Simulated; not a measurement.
Several starts with the same atoms were relaxed. Ge(OH)4, drawn as [OH][Ge]([OH])([OH])[OH]. Multiplicity 1 throughout.

Atoms are numbered as in this geometry, which each start damages in one way:

```xyz
9

O      0.4557     1.3709    -0.9268
Ge     0.0239    -0.0135     0.0037
O     -1.1494     0.3052     1.2243
O     -0.6604    -1.1791    -1.0665
O      1.4603    -0.5467     0.7812
H     -0.1761     1.6541    -1.5846
H     -0.8036     0.6464     2.0476
H     -1.3939    -1.6801    -0.7131
H      2.2435    -0.5572     0.2342
```
Charge 0, spin multiplicity 1.

Calculation: B3LYP (VWN5)/def2-TZVP, restricted as run.

|  | start | first stationary point | final structure | point group | ΔE (kcal/mol) |
|---|---|---|---|---|---|
| A | bond O4-H8 stretched by 0.5 A | minimum | same bonds | S4 | 0.0 |
| B | bond O3-H7 stretched by 1.4 A | minimum | same bonds | S4 | 0.0 |
| C | every atom displaced at random, sigma 0.20 A | minimum | same bonds | S4 | 0.0 |
| D | every atom displaced at random, sigma 0.30 A | minimum | same bonds | S4 | 0.0 |
| E | all coordinates scaled by 0.88 | minimum | same bonds | S4 | 0.0 |
| F | all coordinates scaled by 1.25 | minimum | same bonds | S4 | 0.0 |

ΔE is the electronic energy of the final structure above the lowest one found. Bonds are judged by distance (1.2 times the sum of covalent radii, 1.32 for bridging hydrogen, 1.5 where pieces are held stiffly; atoms across a flat four-ring of two O, N, S or halogen bridges, and doubly bridged s-block atoms, are not joined). A few starts can't show that the lowest structure is among them.
